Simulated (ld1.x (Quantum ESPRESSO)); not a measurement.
Values are calculated unless marked as measured or tabulated.
# Hardness and transferability of assorted potentials

Generated with ld1.x 7.5 (TM, RRKJ, ultrasoft, PAW), atompaw 4.2 or ONCVPSP 4.0.1. The cutoff is in Ry: for ld1.x and atompaw files where the sum of valence levels is converged to 10 mRy in a Bessel basis, for ONCV files where the hardest occupied wave has 1 mHa per electron of residual kinetic energy. The error is the largest all-electron minus pseudo excitation energy over each file’s own test configurations (ionisations up to +4, promotions, holes and added fractions of an electron), all of which were solved. The labels leave out finer settings (local radius, basis sizes, second energies), which also bear on the numbers. Spin-polarised tests are not counted. The rows are a selection from randomly drawn settings: files with unsolved tests, undetermined cutoffs or missed reference levels are left out.

A true bound ghost makes a file unfit for plane-wave use even where its test errors are small: the radial tests pick states by their node count and pass the ghost by.

```csv
element,potential,cutoff (Ry),largest error (meV),bound ghosts
H,"RRKJ, LDA (PZ), non-relativistic, rc 1.20/1.30 (sp), local p, core correction no, reference 1s0.75",90,+3.1,none
Sb,"TM, LDA (PZ), non-relativistic, rc 1.70/1.75/0.95/1.45 (spdf), local d, core correction yes, reference 4d10 5s2 5p2",120,-286,"s, p"
W,"TM, revPBE, scalar-relativistic, rc 2.40/3.50/1.60 (spd), local s, core correction yes, reference 5d4 6s2 6p0",30,-766,none
Re,"TM, PBE, non-relativistic, rc 2.00/1.80/1.55 (spd), local p, core correction no, reference 5p6 5d5 6s0 6p0",40,-207,"d, s"
Np,"TM, LDA (PZ), scalar-relativistic, rc 3.70/2.70/2.25/1.80 (spdf), local s, core correction no, reference 5f4 6p6 6d1 7s2 7p0",90,-681,none
```

(1) Fill in the row for Ge: TM, LDA (PZ), scalar-relativistic, rc 1.45/1.95/1.20/1.90 (spdf), local p, core correction no, reference 3d10 4s2 4p2.

(2) Fill in the row for Mn: TM semilocal, LDA (PZ), scalar-relativistic, rc 1.85/2.45/1.15/2.50 (spdf), local f, core correction yes, reference 3d5 4s2 4p0.

(3) Fill in the row for Au: TM, PBE, scalar-relativistic, rc 2.40/3.05/2.35 (spd), local s, core correction yes, reference 5d10 6s1 6p0.

Results:

(1) cutoff 200 Ry, largest error -770 meV, bound ghosts: none.

(2) cutoff 160 Ry, largest error -1475 meV, bound ghosts: none.

(3) cutoff 40 Ry, largest error -968 meV, bound ghosts: none.

Time and hardware: 8 timed runs behind this took 0.22 to 3 s of wall time each (median 1.9 s), on one thread (processor not recorded).
